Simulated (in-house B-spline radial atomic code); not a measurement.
Group 5, neutral atoms: the gap between the outer s and d levels

Computed with an all-electron radial atomic-structure program (B-spline basis): non-relativistic Hartree-Fock (point nucleus) and Dirac-Hartree-Fock (finite nucleus), averages of the listed configurations; Dirac values are occupation-weighted means over j unless j is named.

```
ion      configuration  ε(s) NR  ε(s) Dirac  gap NR  gap Dirac  spin-orbit splitting
  V       [Ar] 3d3 4s2   -6.325      -6.383  -6.225     -5.896                0.0589
 Nb       [Kr] 4d4 5s1   -5.306      -5.593  -1.978      -1.33                 0.142
 Ta  [Xe] 4f14 5d3 6s2   -5.979           ?   -3.59          ?                     ?
 Db  [Rn] 5f14 6d3 7s2   -5.473      -8.077  -4.469      1.668                 0.798
```

Energies in eV; the gap is ε(d) - ε(s), and the splitting is ε(l + 1/2) - ε(l - 1/2) of that shell. These are orbital energies, not promotion energies or level intervals; in light atoms the splitting exceeds the observed fine structure.

(1) What are the Dirac values for Ta?

(2) What does the relativistic change of the gap mean for the chemistry?

Results:

(1) ε(6s) = -6.912 eV, a gap of -0.9211 eV and a 5d splitting of 0.481 eV.

(2) In Ta relativity moves the d level up against the s level by 2.67 eV: s is stabilised directly and d destabilised through screening by the contracted s and p shells, which favours s occupation and d participation in bonding.

Run times: 8 timed runs behind this needed 0.07 to 2.5 s of wall time each (median 0.95 s), on one thread (processor not recorded).
